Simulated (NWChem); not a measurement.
# InNH6; SMILES of its parts N.[InH3]

```xyz
8

In     0.0000     0.0000    -0.3991
H      1.2344     1.2344    -0.5874
H      0.4518    -1.6862    -0.5874
H     -1.6862     0.4518    -0.5874
N      0.0000     0.0000     2.0184
H     -0.6761    -0.6761     2.3970
H     -0.2475     0.9236     2.3970
H      0.9236    -0.2475     2.3970
```
Atoms are numbered in this order, from 1.

All runs: NWChem. Geometry: optimised at PBE-D3(BJ)/def2-SVP. def2 effective core potentials on In; no spin-orbit coupling.

For level PBE0/def2-SVP (core potentials):

| Quantity | Result |
|---|---|
| highest occupied level (eV) | -7.20 |
| orbital gap (eV) | 7.01 |
| dipole (D) | 5.02 |

**Question.** How do the values read with level PBE0/STO-3G (all-electron, non-relativistic) instead?

**Answer.** The highest occupied level (eV) is -3.39 and the orbital gap (eV) comes out as 8.89. The dipole (D) comes out as 5.58.
